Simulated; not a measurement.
A set of 12 reactions (group exchange), with CCSD(T)/CBS values in kJ/mol:

```json
{"reaction": "`NB1CS1` + `CNC[TeH]` → `[TeH]B1CS1` + `CNCN`", "ΔE": "65.1"}
{"reaction": "`CC[Si]S` + `CCS` → `CCCCS` + `[SiH]S`", "ΔE": "20.7"}
{"reaction": "`BBN` + `C=CCC` → `BBC=C` + `CCN`", "ΔE": "150.5"}
{"reaction": "`[Cl][GeH2][SeH]` + CH₄ → H₂Se + `[CH3][GeH2][Cl]`", "ΔE": "63.3"}
{"reaction": "`NB(Cl)Cl` + `C#C` → `C#CB(Cl)Cl` + NH₃", "ΔE": "79.5"}
{"reaction": "`[SeH][SiH]1[CH2][AlH]1` + `[CH3][Zn][F]` → `[F][Zn][CH2][SeH]` + `[CH2]1[AlH][SiH2]1`", "ΔE": "125.9"}
{"reaction": "`[SiH3]B[SiH2]Cl` + CH₄ → `C[SiH2]B[SiH3]` + HCl", "ΔE": "103.2"}
{"reaction": "`NB[SiH2]N` + `C=C` → `C=C[SiH2]BN` + NH₃", "ΔE": "34.0"}
{"reaction": "`N[Si](O)(Cl)Br` + CH₄ → `C[Si](N)(O)Cl` + HBr", "ΔE": "91.5"}
{"reaction": "`[CH3][AlH][SH]` + `FCC1CC1` → `[CH3][AlH][CH]1CC1` + `FCS`", "ΔE": "146.7"}
{"reaction": "`C[SiH](Cl)S[SiH2]Cl` + CH₄ → `C[SiH](C)S[SiH2]Cl` + HCl", "ΔE": "103.4"}
{"reaction": "`OC(O)[O][GeH3]` + `C[SiH2]C` → `C[SiH2][CH2][GeH3]` + `OC(O)O`", "ΔE": "32.5"}
```

Calculated with an electronic-structure code (gas phase, PBE0-D4/def2-TZVP geometries, no zero-point term in ΔE). CCSD(T)/CBS is the MP2 limit (def2-TZVPP, def2-QZVPP) plus CCSD(T) − MP2 in def2-TZVPP, frozen cores. This one scheme is used for every species. Functionals use def2-TZVPP. B3LYP here is the variant with VWN-RPA as its local correlation; programs differ in this. def2 core potentials past Kr. For Br, Ge, Se, Te outer-core shells are correlated without core-valence functions, which leaves a few kJ/mol of doubt a bond. Scalar relativity is left out up to krypton. One conformer a species, not always the lowest.

(1) Give the mean, mean absolute and largest difference (level minus CCSD(T)/CBS, kJ/mol) for: PBE0-D4, B3LYP-D4, ωB97X-V, ωB97M-V, B2PLYP, PBE, PBE0, B3LYP, HF/def2-TZVPP, MP2/def2-TZVPP, CCSD(T)/def2-TZVPP, HF/def2-QZVPP, SCS-MP2/def2-QZVPP, MP2/CBS(def2). (Estimate.)

The largest T1 diagnostic in the set is 0.016, for `[SiH]S` (customary mark 0.02).

CCSD(T)/CBS is a level of theory with its own doubt, and the functionals carry their triple-zeta basis error, so these figures describe this set and don't rank the functionals.

Answers

(1) The calculation gave: 
```csv
level,mean,mean absolute,largest
PBE0-D4,-0.3,2.1,4.9
B3LYP-D4,1.9,3.3,7.9
ωB97X-V,0.3,2.3,7.5
ωB97M-V,1.3,2.1,5.5
B2PLYP,2.3,2.8,9.9
PBE,-1.2,3.4,-8.5
PBE0,0.3,1.5,3.8
B3LYP,2.6,4.1,11.2
HF/def2-TZVPP,6.1,9.5,19.0
MP2/def2-TZVPP,1.0,2.0,4.9
CCSD(T)/def2-TZVPP,-1.8,2.5,-4.9
HF/def2-QZVPP,6.1,9.6,20.1
SCS-MP2/def2-QZVPP,1.7,2.4,6.6
MP2/CBS(def2),2.8,3.3,7.1
```

Wall times of runs on species here (2 to 15 atoms): PBE0-D4/def2-TZVPP single point (43 runs), 0.2 to 12 s each on 2 to 4 threads, plus one NVIDIA H100 GPU for 3 of the runs; wB97X-V/def2-TZVPP single point (43 runs), 0.6 to 16 s each on 2 to 4 threads, plus one NVIDIA H100 GPU for 3 of the runs; MP2/def2-QZVPP single point (30 runs), 3.8 to 55 s each on 2 to 4 threads, plus one NVIDIA H100 GPU for 4 of the runs; PBE0-D4/def2-TZVP vibrational analysis (35 runs), 1.5 s to 6.8 min each on 2 to 4 threads, plus one NVIDIA H100 GPU for one of the runs. They ran on various AMD EPYC, Arm Neoverse and Intel Xeon processors (where recorded). Some hosts and some GPUs were shared with other jobs. The program was a development build.
